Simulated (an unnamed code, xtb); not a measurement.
One start relaxed at several levels (xtb for GFN2-xTB, else the unnamed code in def2-TZVP; the unnamed code runs restricted): CH7FSi2, drawn as F[SiH2]C[SiH3].

```xyz
11

C     -0.8016     0.0711     0.0758
Si     0.3483    -0.8001     1.2611
F     -0.5438    -1.4336     2.5439
Si     0.1805     0.7749    -1.3475
H     -1.5481    -0.6517    -0.3128
H     -1.3243     0.8934     0.6058
H      1.3376     0.1570     1.7787
H      1.0409    -1.8920     0.5606
H      0.8722    -0.3138    -2.0537
H     -0.7308     1.4592    -2.2765
H      1.1691     1.7356    -0.8353
```
Charge 0, spin multiplicity 1.

Bonds are judged by distance (1.2 times the sum of covalent radii, 1.32 for bridging hydrogen, 1.5 where pieces are held stiffly; atoms across a flat four-ring of two O, N, S or halogen bridges, and doubly bridged s-block atoms, are not joined).

```csv
level,first stationary point,lowering from it (kcal/mol),final structure,point group,C–Si bonds (Å),F–Si bonds (Å),C–H bonds (Å),lowest mode (cm⁻¹),"rough cost (core-s, shared machine)"
GFN2-xTB,minimum,0.0,same bonds,Cs,1.890 to 1.899,1.616,1.091,50,-
PBE,minimum,0.0,same bonds,Cs,1.865 to 1.890,1.623,1.103,40,300
PBE0,minimum,0.0,same bonds,Cs,[?],[?],[?],43,500
```

Estimate the withheld PBE0 entries.


- PBE0, C–Si bonds (Å): 1.853 to 1.877
- PBE0, F–Si bonds (Å): 1.604
- PBE0, C–H bonds (Å): 1.096

PBE: Another start of this set ends 1.07 kcal/mol lower at this level (C[Si@@H](F)[SiH3]; C1).
